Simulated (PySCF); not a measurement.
A GIAO shielding run with PySCF 2.14.0 with density-fitted response routines (density fitting, non-relativistic, gas phase) on SMILES C1=CC=[O+][B@H-](COC)O1, C$_{5}$H$_{9}$BO$_{3}$:

```
$ OMP_NUM_THREADS=1 python probes_run.py task.json out

{"job": {"kind": "nmr", "xc": "PBE0", "basis": "pcSseg-1"}, "charge": 0, "multiplicity": 1}
C      2.406735     0.631230     0.681565
O      1.113212     0.272004     0.327084
C      1.006382    -0.309025    -0.954444
B     -0.524377    -0.641173    -1.267626
O     -1.334803     0.663314    -1.169238
C     -1.892794     1.019752    -0.087937
C     -2.037346     0.192569     1.022126
C     -1.631213    -1.128841     0.864400
O     -1.061504    -1.579048    -0.175721
H      3.091371    -0.241601     0.704567
H      2.380733     1.077486     1.687259
H      2.839823     1.374380    -0.019206
H      1.407336     0.380019    -1.729198
H      1.619889    -1.233838    -1.016193
H     -0.737351    -1.146735    -2.351472
H     -2.318760     2.034736    -0.091790
H     -2.536384     0.533089     1.926588
H     -1.841742    -1.877909     1.642564
```

Hardware: 1 thread of an Intel Xeon, shared host. The job also computes population analyses, field gradients, ring-centre shieldings.

Q: How large is the calculation?

A: 68 electrons, 198 basis functions and 1020 auxiliary functions.

Q: How long does it take, and how much memory does it need?

A: 110 s of wall time, with 14 SCF cycles and 5 response iterations; peak memory 0.91 GiB. Times on a shared host scatter by some tens of per cent.

Q: And these other runs on the same molecule and hardware: GIAO shielding at mPW1PW91/pcSseg-1?

A: mPW1PW91/pcSseg-1: 198 functions, 84 s.
